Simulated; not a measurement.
Born–Oppenheimer molecular dynamics of H5OSn (7 atoms, charge 0, multiplicity 2). It starts at the highest image of a converged band. Of that band: Neighbouring images differ by up to 1.6 eV, so the band resolves the path poorly. A vibrational analysis at the climbing image gives one clearly imaginary mode, 2037i cm⁻¹: a first-order saddle point.

These are results of UHF/def2-mTZVP, not measurements.

- ensemble: NVE (velocity Verlet)
- time step: 0.5 fs
- steps asked: 200
- starting velocities drawn for: 100 K
- seed: 2201

Frames 1 fs apart, positions in Å, forces in eV/Å.

Velocities at 40 fs (Å/ps):

```
Sn 0.07 -0.23 -1.55
H 1.44 3.12 77.48
H 2.43 11.03 -5.99
H -1.76 0.07 -4.69
H -4.70 17.30 -8.94
O -0.26 -0.30 5.85
H -1.55 0.13 31.97
```

```xyz
7
Properties=species:S:1:pos:R:3:forces:R:3 time_fs=40 energy_less_start_eV=-0.367 T=684
Sn -0.004 -0.005 0.037 -0.07 -0.39 -0.30
H 0.012 -0.161 2.631 0.72 -4.48 -15.92
H 1.639 0.037 -0.411 0.05 0.08 -0.15
H -0.809 1.475 -0.200 -0.03 0.04 -0.18
H -0.793 -1.362 -0.683 0.06 0.28 -0.05
O -0.029 0.032 3.393 -0.69 4.63 16.78
H -0.413 -0.663 3.897 -0.04 -0.17 -0.18
7
Properties=species:S:1:pos:R:3:forces:R:3 time_fs=41 energy_less_start_eV=-0.693 T=1146
Sn -0.004 -0.005 0.036 0.01 -0.23 -0.29
H 0.017 -0.181 2.627 0.62 -3.97 -12.60
H 1.641 0.048 -0.418 0.00 0.06 -0.13
H -0.811 1.475 -0.205 -0.02 0.03 -0.15
H -0.797 -1.344 -0.693 0.02 0.16 -0.10
O -0.029 0.033 3.404 -0.86 3.66 13.85
H -0.414 -0.663 3.928 0.23 0.30 -0.58
7
Properties=species:S:1:pos:R:3:forces:R:3 time_fs=42 energy_less_start_eV=-1.463 T=2318
Sn -0.004 -0.005 0.034 0.10 -0.04 -0.40
H 0.028 -0.237 2.507 -0.21 -0.27 1.06
H 1.644 0.060 -0.426 -0.07 0.04 -0.10
H -0.813 1.476 -0.212 0.00 0.00 -0.10
H -0.802 -1.323 -0.703 -0.03 0.03 -0.13
O -0.030 0.037 3.423 -0.04 -0.02 0.37
H -0.413 -0.661 3.953 0.24 0.26 -0.70
7
Properties=species:S:1:pos:R:3:forces:R:3 time_fs=43 energy_less_start_eV=-0.941 T=1555
Sn -0.004 -0.005 0.033 0.19 0.14 -0.38
H 0.037 -0.298 2.392 -0.50 1.16 5.33
H 1.646 0.072 -0.435 -0.13 0.02 -0.05
H -0.815 1.476 -0.220 0.03 -0.03 -0.04
H -0.806 -1.303 -0.714 -0.07 -0.10 -0.16
O -0.031 0.040 3.443 0.37 -1.18 -4.11
H -0.410 -0.656 3.971 0.12 0.00 -0.59
7
Properties=species:S:1:pos:R:3:forces:R:3 time_fs=44 energy_less_start_eV=-0.408 T=737
Sn -0.004 -0.006 0.031 0.26 0.25 -0.19
H 0.042 -0.348 2.325 -0.51 1.49 5.46
H 1.647 0.085 -0.444 -0.18 -0.01 -0.01
H -0.817 1.476 -0.228 0.05 -0.06 0.01
H -0.811 -1.284 -0.727 -0.11 -0.20 -0.18
O -0.032 0.043 3.461 0.55 -1.14 -4.74
H -0.406 -0.651 3.985 -0.06 -0.33 -0.35
7
Properties=species:S:1:pos:R:3:forces:R:3 time_fs=45 energy_less_start_eV=-0.195 T=408
Sn -0.003 -0.006 0.029 0.29 0.32 -0.05
H 0.041 -0.384 2.309 -0.47 1.61 5.01
H 1.646 0.098 -0.454 -0.20 -0.03 0.02
H -0.818 1.476 -0.237 0.06 -0.07 0.05
H -0.818 -1.266 -0.742 -0.13 -0.28 -0.19
O -0.032 0.045 3.475 0.62 -1.02 -4.69
H -0.403 -0.649 3.994 -0.18 -0.53 -0.14
7
Properties=species:S:1:pos:R:3:forces:R:3 time_fs=46 energy_less_start_eV=-0.273 T=529
Sn -0.003 -0.006 0.028 0.27 0.37 -0.13
H 0.036 -0.404 2.343 -0.42 1.89 5.22
H 1.643 0.110 -0.463 -0.19 -0.05 0.02
H -0.819 1.475 -0.244 0.06 -0.06 0.08
H -0.825 -1.251 -0.758 -0.12 -0.31 -0.20
O -0.033 0.046 3.487 0.55 -1.41 -4.94
H -0.401 -0.652 4.003 -0.15 -0.43 -0.05
7
Properties=species:S:1:pos:R:3:forces:R:3 time_fs=47 energy_less_start_eV=-0.682 T=1161
Sn -0.003 -0.006 0.026 0.20 0.38 -0.34
H 0.027 -0.406 2.426 -0.33 2.21 5.51
H 1.638 0.121 -0.472 -0.15 -0.06 0.01
H -0.819 1.473 -0.251 0.05 -0.03 0.08
H -0.834 -1.239 -0.777 -0.09 -0.30 -0.19
O -0.032 0.047 3.496 0.33 -2.14 -5.05
H -0.400 -0.659 4.010 -0.02 -0.06 -0.02
7
Properties=species:S:1:pos:R:3:forces:R:3 time_fs=48 energy_less_start_eV=-1.349 T=2169
Sn -0.003 -0.006 0.024 0.10 0.32 -0.44
H 0.015 -0.388 2.561 -0.08 1.75 3.59
H 1.632 0.133 -0.481 -0.09 -0.07 -0.01
H -0.819 1.472 -0.258 0.03 0.01 0.08
H -0.843 -1.230 -0.797 -0.03 -0.24 -0.16
O -0.032 0.046 3.502 -0.06 -2.17 -3.14
H -0.400 -0.667 4.018 0.13 0.40 0.08
7
Properties=species:S:1:pos:R:3:forces:R:3 time_fs=49 energy_less_start_eV=-1.377 T=2164
Sn -0.003 -0.006 0.022 -0.03 0.21 -0.41
H 0.003 -0.354 2.726 0.53 -1.84 -4.95
H 1.625 0.143 -0.490 -0.02 -0.08 -0.03
H -0.818 1.470 -0.263 0.01 0.05 0.08
H -0.853 -1.223 -0.819 0.04 -0.16 -0.10
O -0.032 0.044 3.506 -0.71 1.07 5.01
H -0.398 -0.670 4.026 0.18 0.76 0.40
7
Properties=species:S:1:pos:R:3:forces:R:3 time_fs=50 energy_less_start_eV=-0.218 T=498
Sn -0.003 -0.007 0.021 -0.16 0.09 -0.42
H -0.004 -0.342 2.840 1.22 -8.26 -16.92
H 1.618 0.153 -0.500 0.04 -0.09 -0.04
H -0.818 1.468 -0.268 0.00 0.07 0.09
H -0.863 -1.218 -0.841 0.13 -0.06 -0.01
O -0.032 0.043 3.514 -1.32 7.39 16.46
H -0.395 -0.667 4.039 0.10 0.86 0.84
7
Properties=species:S:1:pos:R:3:forces:R:3 time_fs=51 energy_less_start_eV=-1.146 T=1815
Sn -0.002 -0.007 0.019 -0.29 0.00 -0.53
H -0.001 -0.399 2.808 0.83 -3.44 -7.72
H 1.611 0.162 -0.509 0.10 -0.10 -0.05
H -0.817 1.468 -0.272 -0.01 0.08 0.11
H -0.871 -1.213 -0.864 0.21 0.03 0.08
O -0.033 0.046 3.530 -0.77 2.82 7.03
H -0.390 -0.656 4.059 -0.06 0.60 1.08
```

Of the whole run (100 fs, mean temperature of the second half 1558 K): The conserved energy wandered by up to 6.3 meV per atom (net 0.6 meV per atom), which is poor conservation. The kinetic energy rose, since the run started high on the potential surface and went downhill. It ends in pieces (H2O + H3Sn), so much of that is their flight and rotation, not heat. A run of 0.1 ps of so small a system gives no equilibrium averages.

Run time: 5 min on 1 thread of Arm Neoverse V2, with other jobs on the host, peak memory 0.15 GiB.
